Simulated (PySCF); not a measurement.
Species: trans-Zr(NCMe)2F4, C₄H₆F₄N₂Zr (singlet state).
Bonds: Zr1–N2, Zr1–N8, Zr1–F14, Zr1–F15, Zr1–F16, Zr1–F17, N2–C3, C3–C4, N8–C9, C9–C10. Hydrogens: H5, H6, H7 on C4; H11, H12, H13 on C10.

Level of theory: PBE0-D3(BJ)/def2-SVP geometry optimisation, gas phase, def2 core potentials past Kr in PySCF.

Question: How far are the bound atoms from Zr1?

Answer: 6 atoms: F14 1.943 Å, F16 1.943 Å, F17 1.943 Å, F15 1.944 Å, N2 2.383 Å, N8 2.384 Å. The nearest atom not counted as bound is C3, at 3.53 Å (others tie with it).

Question: List the angles at Zr1.

Answer: 
```csv
angle,degrees,distance of the outer atoms (Å)
N2–Zr1–N8,177.4,4.77
F14–Zr1–F15,151.0,3.76
F16–Zr1–F17,150.9,3.76
N8–Zr1–F14,106.6,3.48
N2–Zr1–F17,106.1,3.47
N2–Zr1–F16,103.0,3.40
N8–Zr1–F15,102.5,3.39
F15–Zr1–F16,94.1,2.84
F15–Zr1–F17,93.6,2.83
F14–Zr1–F16,93.6,2.83
F14–Zr1–F17,93.2,2.82
N2–Zr1–F14,75.6,2.68
N8–Zr1–F16,75.5,2.67
N8–Zr1–F17,75.4,2.67
N2–Zr1–F15,75.4,2.67
```

Question: Describe the arrangement about Zr1 in numbers.

Answer: The three widest angles are 177.4°, 151.0° and 150.9°, the others run from 75.4° to 106.6°.

Question: What are the other bond lengths?

Answer: N2–C3, N8–C9 1.151 Å; C3–C4, C9–C10 1.446 Å. (A selection.)

Question: Give some angles away from the centre.

Answer: Zr1–N2–C3 178.6°, N2–C3–C4 179.9°, Zr1–N8–C9 178.2°.

Charge 0, singlet. No PBE0-D3(BJ)/def2-SVP frequencies stand behind this structure, so it isn't proved a minimum.

Run time: the PBE0-D3(BJ)/def2-SVP geometry optimisation behind this (17 atoms in its input) took 5.4 min on one thread of Arm Neoverse V1, with a peak memory of 0.97 GiB. The host was shared, so the time is rough.
